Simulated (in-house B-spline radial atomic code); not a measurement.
Whole-atom quantities along the 92-electron series, configuration [Rn] 5f6. Breit and QED terms are first order and not part of the total energy; the density at the nucleus is averaged over the nuclear charge. Computed with an all-electron radial atomic-structure program (B-spline basis): Dirac-Hartree-Fock, average of the configuration, finite nuclei.

For ions that NIST doesn't list, the configuration is carried over from the isoelectronic series.

```tsv
ion	Z	E/Z² (Eh)	Σ<r²> (bohr²)	n(0)/Z³ (bohr⁻³)	Lamb diamagnetic shielding (ppm)	repulsion over attraction	Breit energy (eV)	vacuum polarisation (eV)	Dirac less non-relativistic energy (Eh)
Ds18+	110	-3.7125	20.568	18.266	19671.8	0.11557	1954.79	-691.01	-5818.98
Rg19+	111	-3.7367	19.707	19.43	20064.4	0.11411	2026.58	-738.89	-6102.77
Cn20+	112	-3.7612	18.903	20.622	20467.5	0.11264	2100.8	-790.02	-6399.09
Fl22+	114	-3.8112	17.443	23.299	21310.8	0.10967	2257.25	-904.39	-7033.65
Mc23+	115	?	?	?	?	?	?	?	?
Lv24+	116	?	?	?	?	?	?	?	?
Ts25+	117	-3.8894	15.562	28.23	22682.2	0.10512	2514.05	-1112.2	-8101.96
Og26+	118	-3.9163	15.003	30.15	23171.5	0.10358	2606.17	-1192.86	-8492.36
```

(1) Fill in the row of Mc23+.

(2) Fill in the row of Lv24+.

(3) With what power of Z does the column «Breit energy (eV)» change over this range?

Answers

(1) E/Z² (Eh): -3.8368; Σ<r²> (bohr²): 16.779; n(0)/Z³ (bohr⁻³): 24.855; Lamb diamagnetic shielding (ppm): 21753.6; repulsion over attraction: 0.10816; Breit energy (eV): 2339.82; vacuum polarisation (eV): -968.73; Dirac less non-relativistic energy (Eh): -7373.88.

(2) E/Z² (Eh): -3.8629; Σ<r²> (bohr²): 16.152; n(0)/Z³ (bohr⁻³): 26.451; Lamb diamagnetic shielding (ppm): 22209.6; repulsion over attraction: 0.10665; Breit energy (eV): 2425.3; vacuum polarisation (eV): -1037.53; Dirac less non-relativistic energy (Eh): -7729.25.

(3) A fit of the logarithm of its size against log Z from Z = 110 to 118 has slope 4.09.

Time and hardware: 16 timed runs behind this took 0.08 to 2.4 s of wall time each (median 0.6 s), on one thread (processor not recorded).
